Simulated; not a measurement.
Computed with an electronic-structure code on PBE0-D4/def2-TZVP structures; ΔE is electronic, products minus reactants. CCSD(T)/CBS adds triple-zeta CCSD(T) − MP2 to the extrapolated MP2 energy (def2 sets, frozen cores). DFT in def2-TZVPP. B3LYP here is the variant with VWN-RPA as its local correlation; programs differ in this. One conformer a species, not always the lowest. Close contacts that the SMILES don't draw, and that count in the energies: F···Al 2.07 Å in `C[CH]([AlH2])[SiH2]F`.

Reaction (redistribution): `FBC[SiH3]` + `C[CH]([AlH2])[SiH2]F` → `C[CH]([AlH2])BF` + `F[SiH2]C[SiH3]`

`FBC[SiH3]`:

Z-matrix (Å, degrees):
```
C
B 1 1.543
Si 1 1.888 2 110.7
H 1 1.094 2 112.5 3 -119.3
H 1 1.094 2 111.4 3 117.0
F 2 1.328 1 119.8 3 93.6
H 2 1.201 1 123.7 3 -84.0
H 3 1.486 1 109.6 2 178.4
H 3 1.487 1 110.4 2 58.6
H 3 1.486 1 110.4 2 -61.6
```

`C[CH]([AlH2])[SiH2]F`:

```xyz
13

C    -0.144    1.653   -0.368
C     0.432    0.234   -0.392
Al   -0.890   -1.245   -0.814
Si    0.819   -0.562    1.202
F    -0.260   -1.866    1.053
H    -0.988    1.733    0.322
H    -0.518    1.947   -1.352
H     0.593    2.404   -0.069
H     1.284    0.153   -1.075
H    -0.415   -2.438   -1.746
H    -2.423   -0.899   -0.591
H     2.127   -1.232    1.386
H     0.381    0.119    2.444
```

`C[CH]([AlH2])BF`:

Z-matrix (Å, degrees):
```
C
C 1 1.528
H 1 1.094 2 111.2
H 1 1.092 2 110.7 3 -118.8
H 1 1.093 2 113.2 3 120.9
Al 2 1.982 1 112.3 3 -163.1
B 2 1.523 1 119.2 3 73.5
H 2 1.104 1 113.6 3 -56.0
H 6 1.585 2 120.6 1 170.3
H 6 1.586 2 117.7 1 -5.1
F 7 1.338 2 120.4 1 20.3
H 7 1.203 2 123.5 1 -163.7
```

`F[SiH2]C[SiH3]`:

Cartesian coordinates in Å:
```
F -1.105 1.143 1.699
Si -0.457 -0.309 1.490
C -0.276 -0.643 -0.324
Si 0.640 0.678 -1.295
H 0.868 -0.309 2.160
H -1.359 -1.288 2.148
H 0.269 -1.589 -0.430
H -1.265 -0.792 -0.769
H -0.153 1.932 -1.341
H 1.951 0.961 -0.651
H 0.887 0.217 -2.687
```

```
         level  ΔE (eV)
      B3LYP-D4     0.04
        B2PLYP     0.04
         B3LYP     0.02
MP2/def2-QZVPP     0.07
```

Task: What does CCSD(T)/CBS give? (Best estimate.)

Result: the program gave: +0.07 eV. The listed levels differ from it by -0.03, -0.03, -0.05, 0.00 eV.

Largest T1 diagnostic among the species: 0.012.

In def2-TZVPP, CCSD(T) changes the Hartree–Fock value by +0.10 eV (the triples alone add +0.02 eV) and MP2 changes it by +0.10 eV.

CCSD(T)/CBS has its own doubt, a few kJ/mol and more with outer-core shells, so smaller differences from it don't rank the levels.

Wall times of runs on species here (10 to 13 atoms): PBE0-D4/def2-TZVPP single point (4 runs), 2.2 to 3.6 s each; B3LYP-D4/def2-TZVPP single point (4 runs), 3.5 to 6 s each; MP2/def2-QZVPP single point (4 runs), 16 to 26 s each; PBE0-D4/def2-TZVP relaxation (4 runs), 25 to 38 s each; CCSD(T)/def2-TZVPP single point (4 runs), 80 s to 2.5 min each; PBE0-D4/def2-TZVP vibrational analysis (2 runs), 2.5 to 2.7 min each. They ran on 2 to 4 threads of various AMD EPYC and Arm Neoverse processors (where recorded). Some hosts were shared, so the times are rough. The program was a development build.
